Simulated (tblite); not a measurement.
C8H14Si.
Numbering: `[CH3:1][C:2]#[C:3]/[CH:4]=[C:5](\[SiH3:6])[CH:7]([CH3:8])[CH3:9]` (hydrogens: H10, H11, H12 on C1; H13 on C4; H14, H15, H16 on Si6; H17 on C7; H18, H19, H20 on C8; H21, H22, H23 on C9)

The geometry is computed with GFN2-xTB (gas phase).

(1) What internal coordinates does the optimisation give?

Answers

(1) 
```tsv
bond	length (Å)
C1–C2	1.446
C2≡C3	1.204
C3–C4	1.407
C4=C5	1.339
C5–Si6	1.885
C5–C7	1.513
C7–C8, C7–C9	1.530
C1–H10, C1–H11, C1–H12	1.090
C4–H13	1.086
Si6–H14, Si6–H15, Si6–H16	1.465
C7–H17	1.097
C8–H18 and 5 like bonds	1.088
```

Bonds in one row agree within 0.01 Å and their mean is given. A selection of angles:
```tsv
angle	degrees
C2–C1–H10	110.1
H10–C1–H11	108.7
C1–C2–C3	178.4
C2–C3–C4	176.4
C3–C4–C5	124.6
C3–C4–H13	114.0
C5–C4–H13	121.4
C4–C5–Si6	122.9
C4–C5–C7	120.9
Si6–C5–C7	116.2
C5–Si6–H14	111.8
C5–Si6–H15	108.0
C5–Si6–H16	108.6
H14–Si6–H15	109.7
H15–Si6–H16	108.4
C5–C7–C8	113.6
C5–C7–C9	109.1
C5–C7–H17	107.9
C8–C7–C9	110.6
C8–C7–H17	107.7
C7–C8–H18	111.3
C7–C8–H19	109.9
H18–C8–H19	107.9
H18–C8–H20	108.6
```

Torsions: C3–C4–C5–Si6 0° (synperiplanar); C4–C5–C7–C8 -42° (synclinal). The mirror-image conformer, all signs reversed, is as good.

Of the pairs four or more bonds apart, H13···H18 is among the closest relative to their van der Waals radii: 2.21 Å, 92 % of the sum of Bondi's values. Si6 (SiH3 silicon) is tetrahedral (angles from 108.0° to 111.8°). The C–C distances run from 1.204 Å (C2≡C3, drawn triple) to 1.531 Å (C7–C9, drawn single), a spread of 0.327 Å.

Point group: C1 (no symmetry element, even within 0.4 Å). GFN2-xTB frequencies show an imaginary mode (29i cm⁻¹), so the point is no minimum at that level.

Wall-clock times with 23 atoms in the input: GFN2-xTB harmonic vibrations run, 1.9 s; GFN2-xTB geometry optimisation, 2.5 s. They ran on one thread of Arm Neoverse N1. This isn't a like-for-like benchmark. The hosts were shared, so the times are rough.
